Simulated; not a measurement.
Values are calculated unless marked as measured or tabulated.
U VIII, configuration [Hg] 6p5.

Level of theory: scalar-relativistic Kohn-Sham, LDA (Slater exchange, VWN5 correlation), spin-polarised, spherical densities, finite nucleus; open shells are filled with parallel spins first (spin-orbit coupling, left out, can overturn this in heavy ions); Fermi nuclear charge, rms radius 5.8571 fm (a radial shooting solver on a logarithmic mesh with Libxc functionals).

Energy parts (hartree):
total: -27937.4479
kinetic: 32800.8245
electron-nucleus: -70398.7190
Hartree: 10114.9129
exchange-correlation: -454.4663

Orbitals (lengths in bohr, moments of r in powers of bohr; r(90%) holds 90 % of the orbital's charge):
[
 {"orbital": "1s up", "occ.": "1", "eigenvalue (hartree)": "-4260.214", "r(90%)": "0.0253", "<r^2>": "0.0002623"},
 {"orbital": "1s down", "occ.": "1", "eigenvalue (hartree)": "-4260.212", "r(90%)": "0.0253", "<r^2>": "0.0002623"},
 {"orbital": "2s up", "occ.": "1", "eigenvalue (hartree)": "-799.5021", "r(90%)": "0.0896", "<r^2>": "0.003918"},
 {"orbital": "2s down", "occ.": "1", "eigenvalue (hartree)": "-799.5008", "r(90%)": "0.0896", "<r^2>": "0.003918"},
 {"orbital": "2p up", "occ.": "3", "eigenvalue (hartree)": "-665.6201", "r(90%)": "0.0874", "<r^2>": "0.003498"},
 {"orbital": "2p down", "occ.": "3", "eigenvalue (hartree)": "-665.6184", "r(90%)": "0.0874", "<r^2>": "0.003498"},
 {"orbital": "3s up", "occ.": "1", "eigenvalue (hartree)": "-204.4534", "r(90%)": "0.217", "<r^2>": "0.02509"},
 {"orbital": "3s down", "occ.": "1", "eigenvalue (hartree)": "-204.4520", "r(90%)": "0.217", "<r^2>": "0.02509"},
 {"orbital": "3p up", "occ.": "3", "eigenvalue (hartree)": "-167.2655", "r(90%)": "0.228", "<r^2>": "0.02687"},
 {"orbital": "3p down", "occ.": "3", "eigenvalue (hartree)": "-167.2640", "r(90%)": "0.228", "<r^2>": "0.02687"},
 {"orbital": "3d up", "occ.": "5", "eigenvalue (hartree)": "-134.8165", "r(90%)": "0.214", "<r^2>": "0.02237"},
 {"orbital": "3d down", "occ.": "5", "eigenvalue (hartree)": "-134.8151", "r(90%)": "0.214", "<r^2>": "0.02237"},
 {"orbital": "4s up", "occ.": "1", "eigenvalue (hartree)": "-54.61131", "r(90%)": "0.458", "<r^2>": "0.1159"},
 {"orbital": "4s down", "occ.": "1", "eigenvalue (hartree)": "-54.60919", "r(90%)": "0.458", "<r^2>": "0.1159"},
 {"orbital": "4p up", "occ.": "3", "eigenvalue (hartree)": "-42.44897", "r(90%)": "0.498", "<r^2>": "0.1352"},
 {"orbital": "4p down", "occ.": "3", "eigenvalue (hartree)": "-42.44671", "r(90%)": "0.498", "<r^2>": "0.1352"},
 {"orbital": "4d up", "occ.": "5", "eigenvalue (hartree)": "-30.16318", "r(90%)": "0.530", "<r^2>": "0.1475"},
 {"orbital": "4d down", "occ.": "5", "eigenvalue (hartree)": "-30.16075", "r(90%)": "0.530", "<r^2>": "0.1475"},
 {"orbital": "4f up", "occ.": "7", "eigenvalue (hartree)": "-17.13736", "r(90%)": "0.549", "<r^2>": "0.1469"},
 {"orbital": "4f down", "occ.": "7", "eigenvalue (hartree)": "-17.13487", "r(90%)": "0.549", "<r^2>": "0.1469"},
 {"orbital": "5s up", "occ.": "1", "eigenvalue (hartree)": "-14.76008", "r(90%)": "0.938", "<r^2>": "0.4939"},
 {"orbital": "5s down", "occ.": "1", "eigenvalue (hartree)": "-14.75490", "r(90%)": "0.938", "<r^2>": "0.4938"},
 {"orbital": "5p up", "occ.": "3", "eigenvalue (hartree)": "-10.96164", "r(90%)": "1.06", "<r^2>": "0.6247"},
 {"orbital": "5p down", "occ.": "3", "eigenvalue (hartree)": "-10.95588", "r(90%)": "1.06", "<r^2>": "0.6243"},
 {"orbital": "5d up", "occ.": "5", "eigenvalue (hartree)": "-6.93532", "r(90%)": "1.26", "<r^2>": "0.8523"},
 {"orbital": "5d down", "occ.": "5", "eigenvalue (hartree)": "-6.92677", "r(90%)": "1.25", "<r^2>": "0.8502"},
 {"orbital": "6s up", "occ.": "1", "eigenvalue (hartree)": "-4.76352", "r(90%)": "1.93", "<r^2>": "2.106"},
 {"orbital": "6s down", "occ.": "1", "eigenvalue (hartree)": "-4.73641", "r(90%)": "1.93", "<r^2>": "2.103"},
 {"orbital": "6p up", "occ.": "3", "eigenvalue (hartree)": "-3.68518", "r(90%)": "2.24", "<r^2>": "2.834"},
 {"orbital": "6p down", "occ.": "2", "eigenvalue (hartree)": "-3.65568", "r(90%)": "2.24", "<r^2>": "2.838"}
]

The highest occupied level is 6p down at -99.476 eV. Summed over all electrons, <r^2> = 36.67 bohr^2, which gives a Langevin (diamagnetic) susceptibility term of -29 x 10^-6 cm^3/mol. For comparison, the ionisation energy in NIST's Atomic Spectra Database is 101 eV (theoretical). In exact Kohn-Sham theory the highest level is minus the ionisation energy, but local and semilocal functionals leave it too shallow, through self-interaction and a potential that decays too fast; potentials with the right tail come closer. Spin moment in Bohr magnetons: 1. The spin density at the nucleus is -10.184 e/bohr^3 (1s -1.704, 2s 0.467, 3s 0.383, 4s -0.014, 5s -0.360, 6s -8.955).

The run behind this needed 0.29 s of wall time on one thread (processor not recorded).
